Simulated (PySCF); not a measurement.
## Property card for `FC[C@@H]([SiH3])C[SiH3]`

C3H11FSi2.
Geometry (PBE0-D3(BJ)/def2-SVP, Å), atoms numbered from 1 in this order:
```xyz
17
C3H11FSi2 angstrom
F      0.5029   -2.1004   -0.2942
C     -0.6015   -1.5083    0.2875
C     -0.6179   -0.0261   -0.0034
Si    -2.2413    0.7763    0.5746
C      0.5886    0.7239    0.5809
Si     2.3239    0.1705    0.0347
H     -1.4985   -2.0083   -0.1157
H     -0.5535   -1.7002    1.3744
H     -0.6157    0.0873   -1.1042
H     -2.2182    2.2215    0.1989
H     -3.4238    0.1181   -0.0633
H     -2.3721    0.6627    2.0608
H      0.5642    0.6946    1.6860
H      0.5249    1.7930    0.3140
H      3.2665    1.2834    0.3815
H      2.7954   -1.0563    0.7391
H      2.3724   -0.0359   -1.4439
```

Structural features include: C–F bond, Si–H bond and C–Si bond.

**PBE0-D3(BJ)/def2-SVP geometry optimisation, gas phase (PySCF)**

```
Point group                  : C1
Rotational constants A, B, C : 3.148, 1.304, 0.973 GHz
```

From B3LYP/def2-SVPD ground state, ΔSCF and vertical TDDFT (core frozen in the response) (PySCF):

```
Dipole moment                                                     : 1.87 D
HOMO energy                                                       : -7.94 eV
LUMO energy                                                       : -0.09 eV
HOMO–LUMO gap                                                     : 7.85 eV
Lowest singlet excitation                                         : 6.98 eV (178 nm, f = 0.001)
Strongest line among the 10 lowest singlet transitions            : S3 at 7.76 eV (160 nm, f = 0.214)
Lowest triplet excitation (Tamm–Dancoff)                          : 6.75 eV
Static isotropic polarisability                                   : 95.7 au
Vertical ionisation energy                                        : 9.92 eV
Electronic spatial extent ⟨r²⟩ about the centre of nuclear charge : 1219 bohr²
```

CAM-B3LYP/pcSseg-1 ground state and GIAO shieldings, non-relativistic (PySCF):

```
13C chemical shifts (computed TMS as zero) by class         : 88.7 (C2), 23.9 (C3), 10.2 (C5) ppm
1H chemical shifts (computed TMS as zero) by class          : 4.66 (H7), 4.23 (H8), 3.86 (H15/H16/H17), 3.70 (H10/H11/H12), 1.36 (H9), 0.81 (H14), 0.49 (H13) ppm
Isotropic shieldings of nuclei other than C and H, by class : 404 (F1), 404 (Si4), 405 (Si6) ppm
```

**delta-SCF UKS SCAN, pcX-2 on the ionised atom, pcseg-1 elsewhere, spin-free X2C; 2p3/2 from a spin–orbit splitting computed afterwards within the 2p shell (PySCF)**

```
Core binding energies : Si2p3/2 106.4 (Si6), Si2p3/2 106.8 (Si4), C1s 290.4 (C5), C1s 290.6 (C3), C1s 293.1 (C2), F1s 692.2 (F1), Si1s 1846.1 (Si6), Si1s 1846.6 (Si4) eV
```

Monoisotopic mass (most abundant isotopes): 122.0383 u.

With B = h/(8π²I), that is 505.379 GHz u Å² over I, the principal moments of inertia are 160.6, 387.7 and 519.4 u Å² (most abundant isotopes); the inertial defect Ic − Ia − Ib is -28.9 u Å² (zero for a rigid planar frame, negative otherwise). In atomic units the dipole is 0.73 e·bohr (1 au = 2.5417 D). The largest Löwdin shares of the HOMO are 0.24 on C5, 0.21 on C3, 0.16 on Si6 and 0.14 on Si4. No computed singlet falls in the visible range (750 to 380 nm, 1.65 to 3.26 eV); S1 lies 3.72 eV above its blue end. The 10 singlets span 6.98 to 8.37 eV, and their oscillator strengths add up to 0.51. The rotational constants make it an asymmetric top with κ = (2B − A − C)/(A − C) = -0.70, nearer the prolate limit (−1).

 NMR classes are plain means over equivalent atoms (diastereotopic ones count apart unless rotation or inversion swaps them), as if these changed places fast; in this geometry the members of some classes differ.

One conformer stands for the species.

Cost: 4 timed runs behind this (inputs of 17 atoms) took 28 s to 4 min of wall time each, on one thread (processor not recorded). For example: CAM-B3LYP/pcSseg-1 NMR shielding, 28 s; PBE0-D3(BJ)/def2-SVP geometry optimisation, 56 s; TDDFT B3LYP/def2-SVPD, 4 min. The times give a sense of scale, and aren't a controlled comparison.
